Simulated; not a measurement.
Reactions of C3H9BO, SMILES `CBOCC`.

Gas-phase electronic energies from the program, PBE0-D4/def2-TZVP geometries. CCSD(T)/CBS adds triple-zeta CCSD(T) − MP2 to the extrapolated MP2 energy (def2 sets, frozen cores). This one scheme is used for every species. Functionals use def2-TZVPP. Triplets are unrestricted, without spin–orbit coupling. Elements past krypton have def2 core potentials. For I outer-core shells are correlated without core-valence functions, which leaves a few kJ/mol of doubt a bond. Scalar relativity is left out up to krypton. Each species was taken in one conformer, which may not be the lowest.

| reaction | ωB97X-V (eV) | HF/CBS(def2) (eV) |
| --- | --- | --- |
| `CBOCC` + HI → `CBI` + `CCO` | 0.81 | 0.84 |
| `CBOCC` + `CNBCl` → `CCN(C)BCl` + `CBO` | -0.18 | -0.01 |
| `CBOCC` + `[CH3][Zn][NH2]` → `C[CH2][Zn][NH2]` + `BOCC` | 0.73 | 0.72 |
| `CBOCC` → `CBOC` + `[CH2]` (triplet) | 4.76 | 3.13 |

(1) Give the CCSD(T)/CBS values in the same order. (Estimate.)

Largest T1 diagnostic: 0.014, for `[CH3][Zn][NH2]`.

Results:

(1) The calculation gave: 0.74, -0.23, 0.73, 4.65 eV.

Wall times of runs on species here: PBE0-D4/def2-TZVP vibrational analysis (11 runs), 1.9 s to 5 min each. They ran on 2 to 4 threads of various AMD EPYC and Arm Neoverse processors (where recorded). Some shared hosts; development build.
